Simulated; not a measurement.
All-electron atom: neutral oganesson in [Rn] 5f14 6d10 7s2 7p6 (a chosen configuration; the ground configuration is not known).

All-electron calculation, Dirac Kohn-Sham, PBE, spin-unpolarised, spherical densities, finite nucleus; Fermi nuclear charge, rms radius 6.14 fm (estimated from 0.836 A^(1/3) + 0.57 fm). Program: a radial shooting solver on a logarithmic mesh with Libxc functionals.

Energy parts (Ry):
part                        energy
total                 -109684.7257
kinetic                167635.4680
electron-nucleus      -313941.3831
Hartree                 38192.2720
exchange-correlation    -1571.0827

Orbitals (lengths in bohr, moments of r in powers of bohr; <r^-3> diverges for s and p1/2):
| orbital | occ. | eigenvalue (Ry) | <r^4> | <1/r> | <r^-3> | <r> | small-component weight |
|---|---|---|---|---|---|---|---|
| 1s1/2 | 2 | -16283.85 | 4.395e-08 | 214.9 | - | 0.008827 | 2.36e-01 |
| 2s1/2 | 2 | -3400.931 | 5.037e-06 | 58.90 | - | 0.03613 | 5.92e-02 |
| 2p1/2 | 2 | -3336.057 | 2.486e-06 | 60.82 | - | 0.02738 | 6.05e-02 |
| 2p3/2 | 4 | -2250.142 | 9.223e-06 | 30.64 | 91140 | 0.04195 | 4.34e-02 |
| 3s1/2 | 2 | -923.5512 | 0.0001849 | 20.23 | - | 0.09677 | 2.09e-02 |
| 3p1/2 | 2 | -887.3175 | 0.0001448 | 20.58 | - | 0.08867 | 2.11e-02 |
| 3p3/2 | 4 | -622.2719 | 0.0003707 | 12.58 | 25450 | 0.1147 | 1.60e-02 |
| 3d3/2 | 4 | -561.0754 | 0.0002201 | 12.47 | 4629 | 0.09740 | 1.60e-02 |
| 3d5/2 | 6 | -519.2051 | 0.0002754 | 11.44 | 2923 | 0.1042 | 1.50e-02 |
| 4s1/2 | 2 | -271.8300 | 0.003454 | 8.507 | - | 0.2079 | 8.25e-03 |
| 4p1/2 | 2 | -253.0263 | 0.003246 | 8.520 | - | 0.2025 | 8.24e-03 |
| 4p3/2 | 4 | -176.1545 | 0.007202 | 5.822 | 7658 | 0.2492 | 6.28e-03 |
| 4d3/2 | 4 | -146.0019 | 0.006680 | 5.654 | 1377 | 0.2400 | 6.04e-03 |
| 4d5/2 | 6 | -134.4020 | 0.007999 | 5.281 | 834.4 | 0.2518 | 5.67e-03 |
| 4f5/2 | 6 | -95.01770 | 0.006262 | 5.076 | 230.9 | 0.2306 | 5.30e-03 |
| 4f7/2 | 8 | -91.54639 | 0.006805 | 4.938 | 206.6 | 0.2361 | 5.15e-03 |
| 5s1/2 | 2 | -75.07604 | 0.04806 | 3.933 | - | 0.4077 | 3.23e-03 |
| 5p1/2 | 2 | -66.26520 | 0.05090 | 3.859 | - | 0.4112 | 3.14e-03 |
| 5p3/2 | 4 | -43.39161 | 0.1100 | 2.818 | 2277 | 0.4998 | 2.33e-03 |
| 5d3/2 | 4 | -30.32598 | 0.1379 | 2.622 | 377.0 | 0.5221 | 2.08e-03 |
| 5d5/2 | 6 | -27.23092 | 0.1655 | 2.468 | 223.7 | 0.5467 | 1.93e-03 |
| 5f5/2 | 6 | -11.54730 | 0.2850 | 2.139 | 49.34 | 0.6061 | 1.51e-03 |
| 5f7/2 | 8 | -10.82770 | 0.3126 | 2.083 | 43.48 | 0.6202 | 1.45e-03 |
| 6s1/2 | 2 | -16.03316 | 0.7221 | 1.801 | - | 0.8061 | 1.06e-03 |
| 6p1/2 | 2 | -12.56558 | 0.8920 | 1.703 | - | 0.8451 | 9.65e-04 |
| 6p3/2 | 4 | -7.09816 | 2.190 | 1.262 | 515.0 | 1.056 | 6.41e-04 |
| 6d3/2 | 4 | -2.87877 | 4.960 | 1.038 | 64.15 | 1.262 | 4.46e-04 |
| 6d5/2 | 6 | -2.36809 | 6.473 | 0.9671 | 36.23 | 1.344 | 3.95e-04 |
| 7s1/2 | 2 | -1.98359 | 19.52 | 0.7322 | - | 1.808 | 2.26e-04 |
| 7p1/2 | 2 | -1.07532 | 37.71 | 0.6270 | - | 2.090 | 1.66e-04 |
| 7p3/2 | 4 | -0.40379 | 171.2 | 0.4246 | 51.08 | 2.976 | 7.66e-05 |

The highest occupied level is 7p3/2 at -5.494 eV. Summed over all electrons, <r^2> = 98.82 bohr^2, which gives a Langevin (diamagnetic) susceptibility term of -78.3 x 10^-6 cm^3/mol.

Run on one thread of a shared host, so times are rough (Arm Neoverse V2): 0.22 s of CPU time, 0.22 s wall, 14 iterations on 2440 mesh points.
